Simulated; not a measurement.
Reaction (substitution at a C–Si bond): `C=C(C)[SiH2][AlH2]` + `O[SiH3]` → `C=C(C)O[SiH3]` + `[AlH2][SiH3]`

Calculated with an electronic-structure code (gas phase, PBE0-D4/def2-TZVP geometries, no zero-point term in ΔE). CBS: MP2 limit from def2 TZ/QZ plus the TZ coupled-cluster correction, frozen cores. This one scheme is used for every species. Functionals use def2-TZVPP. B3LYP here is the variant with VWN-RPA as its local correlation; programs differ in this. HSE06 is defined as in plane-wave codes. One conformer a species, not always the lowest.

```
             level  ΔE (kcal/mol)  difference from CCSD(T)/CBS
       LDA (SPW92)            8.2                         -4.9
            PBE-D4           10.9                         -2.2
         revPBE-D4           11.1                         -2.0
           BLYP-D4           10.3                         -2.8
            B97M-V           10.1                         -3.0
           PBE0-D4           11.2                         -1.9
          B3LYP-D4           10.5                         -2.6
        r2SCANh-D4           10.8                         -2.3
        r2SCAN0-D4           11.0                         -2.1
          HSE06-D4           11.3                         -1.8
          BHLYP-D4           10.6                         -2.5
      CAM-B3LYP-D4            9.6                         -3.5
           ωB97X-V           10.2                         -2.9
           ωB97M-V           11.2                         -1.9
            B2PLYP           11.4                         -1.7
          PBE-QIDH           12.2                         -0.9
               PBE           10.6                         -2.5
            revPBE           11.2                         -1.9
              BLYP            9.9                         -3.2
            r2SCAN           10.5                         -2.6
             B3LYP           10.0                         -3.1
           r2SCANh           10.6                         -2.5
           r2SCAN0           10.8                         -2.3
             HSE06           11.0                         -2.1
             BHLYP           10.0                         -3.1
         CAM-B3LYP            9.3                         -3.8
           LC-ωPBE           10.5                         -2.6
RPA@PBE/def2-TZVPP           11.1                         -2.0
       HF/def2-SVP            6.8                         -6.3
      MP2/def2-SVP            9.6                         -3.5
  CCSD(T)/def2-SVP            7.9                         -5.2
     HF/def2-TZVPP            9.4                         -3.7
    MP2/def2-TZVPP           14.0                          0.9
SCS-MP2/def2-TZVPP           12.9                         -0.2
   CCSD/def2-TZVPP           11.9                         -1.2
CCSD(T)/def2-TZVPP           12.2                         -0.9
     HF/def2-QZVPP            9.4                         -3.7
SCS-MP2/def2-QZVPP           13.4                          0.3
      HF/CBS(def2)            9.4                         -3.7
     MP2/CBS(def2)           14.9                          1.8
       CCSD(T)/CBS           13.1                            0
```

Largest T1 diagnostic among the species: 0.012.

At CCSD(T), def2-SVP lies −5.2 kcal/mol from the extrapolated value and def2-TZVPP −0.9 kcal/mol. In def2-TZVPP, CCSD(T) changes the Hartree–Fock value by +2.8 kcal/mol (the triples alone add +0.3 kcal/mol) and MP2 changes it by +4.6 kcal/mol. Leaving LDA and LC-ωPBE aside and taking each functional with its dispersion term where it has one, the values spread over 2.5 kcal/mol, from CAM-B3LYP-D4 to PBE-QIDH. LDA lies −2.4 kcal/mol from PBE without D4.

CCSD(T)/CBS has its own doubt, a few kJ/mol and more with outer-core shells, so smaller differences from it don't rank the levels.

Wall-clock times of runs on species here (6 to 14 atoms): revPBE-D4/def2-TZVPP single point (4 runs), 0.8 to 2.6 s each on 2 to 4 threads; PBE0-D4/def2-TZVPP single point (4 runs), 1 to 3.6 s each on 2 to 4 threads; LC-wPBE/def2-TZVPP single point (3 runs), 1.4 to 3.1 s each on 2 to 4 threads; CCSD(T)/def2-QZVPP single point, 3.9 s on one NVIDIA H100 GPU, with 2 threads; wB97M-V/def2-TZVPP single point (4 runs), 3.9 to 11 s each on 2 to 4 threads; PBE0-D4/def2-TZVP vibrational analysis (4 runs), 22 s to 2.5 min each on 2 to 4 threads. They ran on AMD EPYC 9R45 or Intel Xeon Platinum 8488C (where recorded). Some hosts and some GPUs were shared, and the program was a development build.
